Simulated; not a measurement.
C2H3CuO2⁻, that is Cu(CO)(OMe) with one electron more. Total charge -1; doublet. Geometry PBE-D4/def2-SVP, that of the neutral singlet; atoms count from 1.

| atom | x (Å) | y (Å) | z (Å) |
| --- | --- | --- | --- |
| Cu1 | -1.2581 | -0.2526 | -0.0457 |
| C2 | -2.6640 | -1.0700 | -0.7297 |
| O3 | -3.5367 | -1.6383 | -1.2272 |
| O4 | 0.1454 | 0.5567 | 0.6275 |
| C5 | 1.5109 | 0.5871 | 0.3911 |
| H6 | 1.7760 | 0.9348 | -0.6410 |
| H7 | 2.0084 | -0.4079 | 0.5270 |
| H8 | 2.0181 | 1.2902 | 1.0981 |

The highest occupied level of the charge -1 doublet lies above zero (up to 1.54 eV). By energy differences its removal costs 0.37 eV (vertical, to the charge 0 singlet, at PBE0-D4/def2-TZVPD); a positive level beside a positive removal energy at the same level points to self-interaction error.

Question: Estimate the Mulliken populations from the PBE0/def2-TZVPD orbitals of the program.

Answer: 
```
atom  charge (e)  spin (α − β)  d electrons
 Cu1       -0.50          0.42         9.66
  C2        0.39          0.52            –
  O3       -0.36          0.17            –
  O4       -0.44         -0.18            –
  C5       -0.59          0.09            –
  H6        0.19         -0.02            –
  H7        0.19         -0.02            –
  H8        0.12          0.01            –
```
Mulliken values and Mayer orders depend strongly on the basis. With diffuse functions, as here, like atoms can get unlike values, and bond orders can come out too low or too high.

Question: Where does the spin sit?

Answer: Summed by element: Cu 0.42, C 0.61, O -0.01, H -0.02, of 1 unpaired in all. Largest on single atoms: C2 0.52, Cu1 0.42, O4 -0.18.

Question: And the Mayer bond orders between bonded heavy atoms (over 0.3)?

Answer: Cu1–C2 0.97 (1.76 Å); Cu1–O4 0.56 (1.75 Å); C2–O3 1.96 (1.15 Å); O4–C5 1.03 (1.39 Å).
